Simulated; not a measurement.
All-electron atom: the thorium ion Th4+ in [Rn].

All-electron calculation, scalar-relativistic Kohn-Sham, exchange-only LDA, spin-unpolarised, spherical densities, finite nucleus; Fermi nuclear charge, rms radius 5.7848 fm. Program: a radial shooting solver on a logarithmic mesh with Libxc functionals.

Energy parts (hartree):
| part | energy |
|---|---|
| total | -26408.4091 |
| kinetic | 30747.0857 |
| electron-nucleus | -66487.7369 |
| Hartree | 9761.8950 |
| exchange | -429.6529 |

Orbitals (lengths in bohr, moments of r in powers of bohr; <r^-3> diverges for s and p1/2):
orbital,occ.,eigenvalue (hartree),<1/r>,<r^2>,<r^-3>,<r>
1s,2,-4037.220,117.8,0.0002789,-,0.01411
2s,2,-749.7201,27.76,0.004179,-,0.05927
2p,6,-628.3317,23.48,0.003691,43240,0.05488
3s,2,-188.7674,10.25,0.02677,-,0.1529
3p,6,-154.8567,9.041,0.02845,10400,0.1566
3d,10,-124.2715,8.412,0.02365,1179,0.1422
4s,2,-48.28830,4.468,0.1244,-,0.3321
4p,6,-37.19198,3.952,0.1445,2701,0.3567
4d,10,-25.64370,3.569,0.1583,277.6,0.3709
4f,14,-13.27062,3.221,0.1611,61.18,0.3703
5s,2,-11.55335,1.998,0.5432,-,0.6972
5p,6,-8.15722,1.727,0.6909,622.6,0.7846
5d,10,-4.49626,1.422,0.9786,51.29,0.9284
5f,0,-1.27257,0.8907,2.556,4.883,1.465
6s,2,-2.82999,0.8669,2.563,-,1.517
6p,6,-1.97406,0.7117,3.674,112.0,1.815
6d,0,-1.11784,0.5159,6.775,6.797,2.459
7s,0,-1.04133,0.4067,11.07,-,3.162
7p,0,-0.79844,0.3400,15.89,28.22,3.784

The highest occupied level is 6p at -53.717 eV. Summed over all electrons, <r^2> = 47.64 bohr^2, which gives a Langevin (diamagnetic) susceptibility term of -37.7 x 10^-6 cm^3/mol. The electron density at the nucleus is 5.702e+06 e/bohr^3 (large components only).

The calculation behind this took 8.6 s on one thread (processor not recorded).
